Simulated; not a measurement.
A set of 12 reactions (hydrogenolysis), with CCSD(T)/CBS values in kJ/mol:

```
                                                reaction      ΔE
           `O[Si@H]1S[C@H]1F` + H₂ → `FC1[SiH2]S1` + H₂O    83.2
           `[SiH3]O[SiH2]S` + H₂ → `[SiH3]S` + `O[SiH3]`   101.0
        `CC[SiH](O)[SiH3]` + H₂ → `CC[SiH2][SiH3]` + H₂O    62.5
       `[SiH3]B[CH2][InH2]` + H₂ → `[InH3]` + `CB[SiH3]`    41.8
         `F[C@H]1C[Si@@H]1Br` + H₂ → `Br[SiH]1CC1` + H–F  -128.4
`[CH3][Sb]([CH3])[SiH3]` + H₂ → `[CH3][SbH][SiH3]` + CH₄   -44.0
                   `B[SiH](C)Cl` + H₂ → `B[SiH2]C` + HCl    82.9
             `Br[Si]1(I)C=N1` + H₂ → `Br[SiH]1C=N1` + HI    62.2
          `[SiH3][AlH][PH2]` + H₂ → `[AlH2][SiH3]` + PH₃    37.6
                       `FCC1=CC1` + H₂ → `CC1=CC1` + H–F  -115.9
      `[CH3][AlH][C](=N)O` + H₂ → `N=[C](O)[AlH2]` + CH₄   -20.8
     `[OH][AlH]/[CH]=C/F` + H₂ → `C=[CH][AlH][OH]` + H–F   -78.6
```

Gas-phase electronic energies from the program, PBE0-D4/def2-TZVP geometries. CCSD(T)/CBS adds triple-zeta CCSD(T) − MP2 to the extrapolated MP2 energy (def2 sets, frozen cores). This one scheme is used for every species. Functionals use def2-TZVPP. B3LYP here is the variant with VWN-RPA as its local correlation; programs differ in this. def2 core potentials past Kr. For Br, I, In, Sb outer-core shells are correlated without core-valence functions, which leaves a few kJ/mol of doubt a bond. Scalar relativity is left out up to krypton. One conformer a species, not always the lowest.

Question: Give the mean, mean absolute and largest difference (level minus CCSD(T)/CBS, kJ/mol) for: PBE-D4, B3LYP-D4, PBE, r2SCAN, PBE0, B3LYP, HF/def2-TZVPP, MP2/def2-TZVPP, SCS-MP2/def2-TZVPP, CCSD/def2-TZVPP, CCSD(T)/def2-TZVPP, MP2/def2-QZVPP, SCS-MP2/def2-QZVPP, HF/CBS(def2). (Best estimate.)

Answer: Computed: 
| level | mean | mean absolute | largest |
| --- | --- | --- | --- |
| PBE-D4 | 3.5 | 7.7 | 22.3 |
| B3LYP-D4 | 0.5 | 8.4 | -25.9 |
| PBE | -1.3 | 10.7 | 21.6 |
| r2SCAN | 4.0 | 8.4 | 23.3 |
| PBE0 | -5.6 | 9.8 | -24.9 |
| B3LYP | -7.2 | 14.1 | -42.3 |
| HF/def2-TZVPP | -19.6 | 20.9 | -87.9 |
| MP2/def2-TZVPP | 2.8 | 4.2 | 6.8 |
| SCS-MP2/def2-TZVPP | -1.7 | 3.9 | -12.8 |
| CCSD/def2-TZVPP | -7.5 | 7.8 | -24.9 |
| CCSD(T)/def2-TZVPP | -2.8 | 4.4 | -10.6 |
| MP2/def2-QZVPP | 4.5 | 6.7 | 12.9 |
| SCS-MP2/def2-QZVPP | -0.2 | 2.8 | -7.5 |
| HF/CBS(def2) | -19.3 | 20.4 | -87.2 |

The largest T1 diagnostic in the set is 0.015, for `N=[C](O)[AlH2]` (customary mark 0.02).

CCSD(T)/CBS is a level of theory with its own doubt, and the functionals carry their triple-zeta basis error, so these figures describe this set and don't rank the functionals.

Wall times of runs on species here (2 to 15 atoms): PBE-D4/def2-TZVPP single point (33 runs), 0.1 to 11 s each on 2 to 4 threads, plus one NVIDIA H100 GPU for one of the runs; CCSD(T)/def2-QZVPP single point (9 runs), 0.15 to 33 s each on 2 threads, plus one NVIDIA H100 GPU for one of the runs; PBE0-D4/def2-TZVP relaxation (33 runs), 0.15 s to 1.9 min each on 2 to 4 threads, plus one NVIDIA H100 GPU for one of the runs; PBE0-D4/def2-TZVP vibrational analysis (29 runs), 0.15 s to 6.6 min each on 2 to 4 threads. They ran on various AMD EPYC, Arm Neoverse and Intel Xeon processors (where recorded). Some hosts and some GPUs were shared with other jobs. The program was a development build.
